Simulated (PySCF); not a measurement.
## Electric field gradients of `[O+]#[C-]->[W](<-[C-]#[O+])(<-[C-]#[O+])(<-[C-]#[O+])(<-[C-]#[O+])<-[C-]#[O+]`, C₆O₆W

Geometry:
| atom | x (Å) | y (Å) | z (Å) |
| --- | --- | --- | --- |
| W1 | 0.001 | 0.000 | 0.000 |
| C2 | -0.010 | -0.003 | 2.010 |
| O3 | -0.018 | -0.005 | 3.147 |
| C4 | 0.010 | 0.004 | -2.011 |
| O5 | 0.016 | 0.008 | -3.147 |
| C6 | 2.011 | 0.008 | 0.006 |
| O7 | 3.148 | 0.014 | 0.008 |
| C8 | -2.010 | -0.009 | -0.008 |
| O9 | -3.147 | -0.015 | -0.012 |
| C10 | -0.010 | 2.010 | 0.003 |
| O11 | -0.017 | 3.147 | 0.006 |
| C12 | 0.011 | -2.010 | -0.001 |
| O13 | 0.016 | -3.147 | 0.000 |

Method: field gradients with picture change at PBE0/x2c-SVPall-2c (x2c-SVPall-2c with s functions decontracted on W), two-component X2C with spin–orbit coupling (screened-nuclear two-electron part), IEF-PCM dichloromethane, Gaussian nuclear model, structure from GFN2-xTB; PySCF 2.14.0. The geometry comes from tight binding, so the shape of the complex may be an artefact.

Quadrupole moments (barn): 17O -0.02558.

(1) Give Vzz, the asymmetry η and eQq/h.

(2) What do the heavy atoms' gradients become without picture change?

## Answers

(1) 
```csv
nucleus,atoms,Vzz (au),η,eQq/h (MHz)
17O,O3/O5/O7/O9/O11/O13,-0.135,0.00,0.81
```

(2) 
| atoms | with picture change | without |
| --- | --- | --- |
| W1 | -0.163 | -0.156 |

Vzz in au. Without picture change the untransformed operator acts on decoupled orbitals, whose amplitude near the nucleus is too large, though p and d parts of opposite sign can make the total fall.

Time and hardware: the PySCF run behind this (13 atoms in its input) took 12 min of wall time on one thread of Arm Neoverse V2, with a peak memory of 2.3 GiB. The host was shared with other jobs, which can slow a run.
